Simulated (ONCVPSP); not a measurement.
Transferability test, ONCV potential for polonium (Po)

```json
{
 "Element": "Po (Z = 84)",
 "Generator": "ONCVPSP 4.0.1",
 "Type": "optimised norm-conserving Vanderbilt (ONCV)",
 "Functional": "PW91",
 "Relativity": "fully relativistic",
 "Frozen core": "[Kr] 4d10 4f14",
 "Valence charge": "24",
 "Reference configuration": "5s2 5p6 5d10 6s2 6p4",
 "Partial waves": "5s+6s: rc 1.35 bohr, ncon 4, nbas 9, qcut 8.3 1/bohr, 2 projectors; 5p+6p: rc 1.25 bohr, ncon 4, nbas 7, qcut 8.9 1/bohr, 2 projectors; 5d: rc 1.65 bohr, ncon 5, nbas 10, qcut 8.5 1/bohr, 1 projector",
 "Local potential": "polynomial inside 1.05 bohr (lpopt 4, dvloc0 -1 Ha)",
 "Core correction": "Teter function, fcfact 3.25, rcfact 1.6"
}
```

Open shells are filled in proportion to 2j + 1.

Energies are relative to the spin-unpolarised reference configuration 5s2 5p6 5d10 6s2 6p4; without spin polarisation the order of configurations can differ from experiment.

```csv
valence configuration,charge,ΔE all-electron (eV),error AE − PS (meV)
5s2 5p6 5d10 6s2 6p2,+2,26.721,+1.5
5s2 5p6 5d10 6s2 6p1,+3,52.560,+1.8
5s2 5p6 5d10 6s1 6p5,0,11.192,-3.1
```

(1) What are ΔE and the potential's error for 5s2 5p6 5d10 6s2 6p3?

Answers

(1) ΔE = 9.447 eV all-electron; the error (AE − PS) is +0.7 meV.

Run time: the ONCVPSP run behind this took 6.2 s on one thread (processor not recorded).
